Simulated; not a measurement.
Results of a calculation; reference values are marked as such.
Species: Md1.75+. Configuration: [Xe] 4f14 5d10 5f13 6s(up 1, down 0.25) 6p6 7s1 (fractional occupations, a model configuration). Level of theory: scalar-relativistic Kohn-Sham, r2SCAN, spin-polarised, spherical densities, finite nucleus; open shells are filled with parallel spins first (spin-orbit coupling, left out, can overturn this in heavy ions); meta-GGA in the generalised Kohn-Sham scheme; Fermi nuclear charge, rms radius 5.89 fm (estimated from 0.836 A^(1/3) + 0.57 fm) (a radial shooting solver on a logarithmic mesh with Libxc functionals).

Radial electron density D(r) = 4 pi r^2 rho(r):

```
   r/bohr * D(r) (the largest magnitude, 204, reaches the edge; | marks zero)
 0.001756 |                 *
 0.002044 |                    *
 0.002399 |                       *
 0.002815 |                           *
 0.003304 |                              *
 0.003846 |                                 *
 0.004513 |                                    *
 0.005297 |                                      *
 0.006166 |                                       *
 0.007236 |                                        *
 0.008492 |                                       *
 0.009965 |                                      *
   0.0116 |                                    *
  0.01361 |                                  *
  0.01598 |                                  *
   0.0186 |                                    *
  0.02183 |                                        *
  0.02561 |                                              *
  0.03006 |                                                   *
  0.03499 |                                                      *
  0.04106 |                                                     *
  0.04819 |                                                 *
   0.0561 |                                             *
  0.06583 |                                           *
  0.07725 |                                             *
  0.09066 |                                                   *
   0.1055 |                                                     *
   0.1239 |                                                 *
   0.1453 |                                         *
   0.1692 |                                   *
   0.1986 |                                   *
    0.233 |                                       *
   0.2734 |                                       *
   0.3183 |                               *
   0.3736 |                     *
   0.4384 |               *
   0.5103 |             *
   0.5989 |              *
   0.7028 |            *
   0.8247 |         *
   0.9601 |       *
    1.127 |     *
    1.322 |   *
    1.539 |  *
    1.806 | *
     2.12 |*
    2.488 *
    2.896 *
    3.398 *
    3.988 *
    4.643 *
    5.448 *
    6.394 *
    7.503 *
    8.735 *
```

D(r) has 5 maxima, at r = 0.00701, 0.0367, 0.105, 0.252, 0.575 bohr, and minima at 0.0147, 0.0653, 0.182, 0.506 bohr, inside which lie 1.80, 10.74, 30.33, 63.12 electrons.

Run time: the run behind this took 0.42 s of wall time on one thread (processor not recorded).
